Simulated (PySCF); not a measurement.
Cost of one run: excited-state job, `N#CC1=C[N+]([O-])=CC=C1`.

Method: TDA BP86/STO-3G, vertical, gas phase, core orbitals frozen in the response (PySCF 2.14.0, density-fitted response routines). Geometry: GFN2-xTB. Work: 25 singlets by TDA, 2 Tamm–Dancoff triplets, polarisability, density fitting. A driver script takes a list of jobs; this job's settings line and coordinates (Å) are shown.

Command:
```bash
OMP_NUM_THREADS=1 python probes_run.py task.json out
```

Input:
```
{"job": {"kind": "uv", "xc": "BP86", "basis": "STO-3G", "nstates": 25, "ntriplets": 2, "tda": true, "scf": {"level_shift": 0.1}}, "charge": 0, "multiplicity": 1}
N      3.569867    -0.583124     0.056970
C      2.440909    -0.394521     0.039514
C      1.046640    -0.137234     0.016505
C      0.572789     1.176019    -0.007634
C     -0.800825     1.356378    -0.030436
C     -1.644672     0.271394    -0.028236
N     -1.179477    -1.004487    -0.004779
O     -1.967442    -1.973050    -0.004308
C      0.159879    -1.200212     0.017201
H      1.256356     2.008602    -0.009694
H     -1.222975     2.348420    -0.050543
H     -2.719814     0.362302    -0.045887
H      0.484377    -2.229999     0.033601
```

Hardware: Arm Neoverse V2, one thread (shared host). PySCF's memory limit was set to 1200 MB.

The basis has 49 functions.

Q: Estimate the wall time.

A: About 9.2 s. The SCF took 17 cycles.

Q: How much memory does it need at the peak?

A: About 0.36 GiB. Peak memory is the resident size of the whole Python process, interpreter and libraries included.

Q: At this speed, how long would 5000 such jobs take on 16 cores, one job a core?

A: 5000/16 gives 313 rounds of 9.2 s, about 48 min of wall time and 13 core-hours, if the jobs don't slow each other.

The SCF part of the output:
```
final grid: 121928 points
cycle   1  E = -410.0513974829  dE =  2.205e+00  |g| = 8.804e-01  |ddm| = 5.703e+00
cycle   2  E = -405.6828351742  dE =  4.369e+00  |g| = 2.878e+00  |ddm| = 4.972e+00
cycle   3  E = -410.1529673281  dE = -4.470e+00  |g| = 7.192e-01  |ddm| = 4.325e+00
cycle   4  E = -410.3056866824  dE = -1.527e-01  |g| = 2.520e-01  |ddm| = 7.144e-01
cycle   5  E = -410.3175398809  dE = -1.185e-02  |g| = 2.213e-01  |ddm| = 3.320e-01
cycle   6  E = -410.3295634323  dE = -1.202e-02  |g| = 1.035e-01  |ddm| = 1.911e-01
cycle   7  E = -410.3319037655  dE = -2.340e-03  |g| = 6.883e-02  |ddm| = 8.880e-02
cycle   8  E = -410.3332258848  dE = -1.322e-03  |g| = 3.292e-02  |ddm| = 6.149e-02
cycle   9  E = -410.3336372459  dE = -4.114e-04  |g| = 1.172e-02  |ddm| = 3.908e-02
cycle  10  E = -410.3336931261  dE = -5.588e-05  |g| = 3.708e-03  |ddm| = 1.627e-02
cycle  11  E = -410.3336997293  dE = -6.603e-06  |g| = 5.467e-04  |ddm| = 6.441e-03
cycle  12  E = -410.3336998665  dE = -1.372e-07  |g| = 3.088e-04  |ddm| = 1.803e-03
cycle  13  E = -410.3336999126  dE = -4.610e-08  |g| = 2.418e-04  |ddm| = 4.254e-04
cycle  14  E = -410.3336999080  dE =  4.602e-09  |g| = 1.341e-04  |ddm| = 2.236e-04
cycle  15  E = -410.3336999397  dE = -3.175e-08  |g| = 6.144e-05  |ddm| = 1.409e-04
cycle  16  E = -410.3336999411  dE = -1.377e-09  |g| = 2.110e-05  |ddm| = 6.838e-05
cycle  17  E = -410.3336999413  dE = -1.904e-10  |g| = 1.064e-05  |ddm| = 3.504e-05
level shift removed, Fock matrix diagonalised once more
converged SCF energy = -410.3336999413
```

Other jobs ran on the host; a repeat could differ by tens of per cent or more.
